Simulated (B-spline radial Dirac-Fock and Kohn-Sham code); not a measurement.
EELS cross sections of the Po M3 (3p3/2) edge

System: the free polonium atom, [Xe] 4f14 5d10 6s2 6p4. Method: the first Born approximation with generalised oscillator strengths from a Dirac-Hartree-Slater potential (longitudinal and transverse terms; continuum final states only, so no white lines or fine structure). Computed with a radial atomic solver. The edge is taken at 3302.0 eV (tabulated value).

Edge shape dσ/dE in barn per eV:

| E − edge (eV) | 300 kV, 20 mrad | 300 kV, 50 mrad | 300 kV, 100 mrad |
| --- | --- | --- | --- |
| 1 | 0.186 | 0.288 | 0.323 |
| 3 | 0.229 | 0.349 | 0.388 |
| 6 | 0.260 | 0.399 | 0.446 |
| 10 | 0.277 | 0.450 | 0.527 |
| 15 | 0.287 | 0.508 | 0.632 |
| 20 | 0.285 | 0.512 | 0.644 |
| 30 | 0.281 | 0.504 | 0.634 |
| 40 | 0.281 | 0.501 | 0.629 |
| 50 | 0.280 | 0.497 | 0.621 |
| 65 | 0.276 | 0.488 | 0.607 |
| 80 | 0.272 | 0.479 | 0.597 |
| 100 | 0.266 | 0.469 | 0.586 |
| 125 | 0.260 | 0.459 | 0.573 |
| 150 | 0.254 | 0.448 | 0.561 |
| 200 | 0.241 | 0.428 | 0.539 |
| 250 | 0.230 | 0.409 | 0.518 |
| 300 | 0.219 | 0.391 | 0.498 |

For the first setting the maximum lies 15 eV above the edge. The intensity 300 eV above the edge is 76 % of the maximum.
